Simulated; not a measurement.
Consider the substitution at a C–N bond: `[CH3][GeH2][CH2]N` + H₂S → `[CH3][GeH2][CH2]S` + NH₃.

Isolated molecules relaxed with PBE0-D4/def2-TZVP; ΔE leaves out vibrations. CCSD(T)/CBS adds triple-zeta CCSD(T) − MP2 to the extrapolated MP2 energy (def2 sets, frozen cores). This one scheme is used for every species. Functionals use def2-TZVPP. For Ge outer-core shells are correlated without core-valence functions, which leaves a few kJ/mol of doubt a bond. Scalar relativity is left out up to krypton. One conformer a species, not always the lowest.

| species | r2SCAN energy (Eh) |
| --- | --- |
| `[CH3][GeH2][CH2]N` | -2213.33526 |
| H₂S | -399.37417 |
| `[CH3][GeH2][CH2]S` | -2556.17590 |
| NH₃ | -56.54856 |

**Question.** Work out ΔE.

**Answer.** ΔE = (-2556.17590) + (-56.54856) − (-2213.33526) − (-399.37417) = -0.01503 Eh = -9.4 kcal/mol. CCSD(T)/CBS gives -9.9 kcal/mol.

Largest T1 diagnostic among the species: 0.010.

In def2-TZVPP, CCSD(T) changes the Hartree–Fock value by −1.9 kcal/mol (the triples alone add −0.6 kcal/mol) and MP2 changes it by −3.4 kcal/mol. The D4 term adds −1.2 kcal/mol with B3LYP and −0.6 kcal/mol with PBE0; it sums over pairs of atoms, weighted by their polarisabilities, and B3LYP, whose exchange is more repulsive, gets the larger term.

B3LYP here is the variant with VWN-RPA as its local correlation; programs differ in this.

Wall times of runs on species here (3 to 13 atoms): PBE0-D4/def2-TZVPP single point (4 runs), 0.25 to 3.8 s each; CCSD(T)/def2-TZVPP single point (4 runs), 0.3 s to 5 min each. They ran on 2 to 4 threads of AMD EPYC 7R13 or Arm Neoverse V1 (where recorded). Some hosts were shared, so the times are rough. The program was a development build.
